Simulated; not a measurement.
Re XLVI, configuration [Ar] 3d10 4s2. All-electron calculation, Dirac Kohn-Sham, BLYP, spin-unpolarised, spherical densities, point nucleus. Program: a radial shooting solver on a logarithmic mesh with Libxc functionals.

Normalised radial functions P(r) = r R(r) (large component), r in bohr:

| r | 3p1/2 | 4s1/2 |
|---|---|---|
| 0.002218 | 0.0862 | 0.3317 |
| 0.002797 | 0.1134 | 0.3820 |
| 0.003556 | 0.1519 | 0.4351 |
| 0.004521 | 0.2045 | 0.4848 |
| 0.005747 | 0.2763 | 0.5242 |
| 0.007306 | 0.3731 | 0.5432 |
| 0.009287 | 0.5010 | 0.5283 |
| 0.01181 | 0.6648 | 0.4634 |
| 0.01501 | 0.8645 | 0.3326 |
| 0.01908 | 1.0900 | 0.1256 |
| 0.02426 | 1.3130 | -0.1516 |
| 0.03059 | 1.4745 | -0.4536 |
| 0.03889 | 1.5031 | -0.7277 |
| 0.04943 | 1.2871 | -0.8485 |
| 0.06284 | 0.7387 | -0.6917 |
| 0.07989 | -0.1449 | -0.1999 |
| 0.1016 | -1.2097 | 0.5143 |
| 0.1291 | -2.1347 | 1.1132 |
| 0.1641 | -2.5547 | 1.1467 |
| 0.2086 | -2.2992 | 0.3781 |
| 0.2652 | -1.5594 | -0.8768 |
| 0.3372 | -0.7685 | -1.8225 |
| 0.4252 | -0.2695 | -1.8577 |
| 0.5406 | -0.0572 | -1.1628 |
| 0.6872 | -0.0067 | -0.4400 |
| 0.8736 | -0.0004 | -0.0944 |
| 1.111 | 0.0000 | -0.0099 |

3p1/2: eigenvalue -4768.6 eV, 1 radial node at r = 0.0772 bohr, <r> = 0.183 bohr, 90 % of the charge inside 0.275 bohr. 4s1/2: eigenvalue -2436.0 eV, 3 radial nodes at r = 0.0214, 0.0858, 0.225 bohr, <r> = 0.384 bohr, 90 % of the charge inside 0.543 bohr.

Run time: the run behind this took 0.09 s on one thread (processor not recorded).
